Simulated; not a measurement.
Ionisation ladder of germanium, from Ge I to Ge XXII. Each ion is in the ground configuration listed by NIST, and IE = E(next ion) - E(this ion). Calculated with a radial shooting solver on a logarithmic mesh with Libxc functionals: non-relativistic Kohn-Sham, TPSS, spin-polarised, spherical densities, point nucleus; open shells are filled with parallel spins first; meta-GGA in the generalised Kohn-Sham scheme.

| species | configuration | IE, Delta-SCF (eV) | -e(HOMO) (eV) | HOMO | <r> HOMO (bohr) | IE, NIST (eV) | kind | error (eV) |
|---|---|---|---|---|---|---|---|---|
| Ge I | [Ar] 3d10 4s2 4p2 | 8.013 | 4.499 | 4p up | 2.82 | 7.899 | exp. | +0.113 |
| Ge II | [Ar] 3d10 4s2 4p1 | 15.640 | 11.706 | 4p up | 2.53 | 15.935 | exp. | -0.295 |
| Ge III | [Ar] 3d10 4s2 | 33.537 | 28.722 | 4s | 1.97 | 34.058 | exp. | -0.520 |
| Ge IV | [Ar] 3d10 4s1 | 45.557 | 40.392 | 4s up | 1.87 | 45.716 | exp. | -0.158 |
| Ge V | [Ar] 3d10 | 91.098 | 78.455 | 3d | 0.714 | 90.50 | exp. | +0.598 |
| Ge VI | [Ar] 3d9 | 117.78 | 104.10 | 3d down | 0.683 | 115.9 | semi-emp. | +1.9 |
| Ge VII | [Ar] 3d8 | 146.39 | 131.78 | 3d down | 0.656 | 145 | theory | +1.5 |
| Ge VIII | [Ar] 3d7 | 176.76 | 161.30 | 3d down | 0.633 | 176 | theory | +0.4 |
| Ge IX | [Ar] 3d6 | 208.69 | 192.48 | 3d down | 0.613 | 213 | theory | -3.8 |
| Ge X | [Ar] 3d5 | 253.10 | 235.33 | 3d up | 0.584 | 252 | theory | +1.0 |
| Ge XI | [Ar] 3d4 | 289.69 | 271.14 | 3d up | 0.567 | 286 | theory | +3.7 |
| Ge XII | [Ar] 3d3 | 327.79 | 308.50 | 3d up | 0.551 | 326 | theory | +1.8 |
| Ge XIII | [Ar] 3d2 | 367.30 | 347.32 | 3d up | 0.537 | 367 | theory | +0.3 |
| Ge XIV | [Ar] 3d1 | 408.10 | 387.50 | 3d up | 0.524 | 407 | theory | +1.1 |
| Ge XV | [Ar] | 528.37 | 509.03 | 3p | 0.553 | 528 | semi-emp. | +0.5 |
| Ge XVI | [Ne] 3s2 3p5 | 567.15 | 547.75 | 3p down | 0.546 | 567.3 | semi-emp. | -0.2 |
| Ge XVII | [Ne] 3s2 3p4 | 605.62 | 586.51 | 3p down | 0.539 | 609 | semi-emp. | -3.5 |
| Ge XVIII | [Ne] 3s2 3p3 | 658.87 | 638.17 | 3p up | 0.529 | 663 | semi-emp. | -3.9 |
| Ge XIX | [Ne] 3s2 3p2 | 700.31 | 679.60 | 3p up | 0.522 | 707 | semi-emp. | -6.4 |
| Ge XX | [Ne] 3s2 3p1 | 741.33 | 720.97 | 3p up | 0.516 | 744 | semi-emp. | -2.7 |
| Ge XXI | [Ne] 3s2 | 825.69 | 807.80 | 3s | 0.525 | 837 | semi-emp. | -11.4 |
| Ge XXII | [Ne] 3s1 | 871.39 | 853.27 | 3s up | 0.519 | 880.44 | semi-emp. | -9.1 |

Reference values: NIST Atomic Spectra Database (exp. = measured, semi-emp. = semi-empirical, theory = theoretical value adopted there). Errors are taken from the NIST values before rounding. The ionisation energy per charge of the ion left behind rises most, in proportion, at Ge V ([Ar] 3d10), from 11.389 to 18.220 eV. Against the entries that are not theoretical the mean signed error is -0.3 % and the largest -1.9 %. Relativity is left out here; it binds the outer s electron of Ge21+ more strongly by about 6.9 eV or 0.79 % (one-electron estimate). Open shells are spherical and high-spin; term and fine-structure splittings are not resolved.

Run times: 23 timed runs behind this took 0.09 to 0.18 s of wall time each (median 0.12 s), on one thread (processor not recorded).
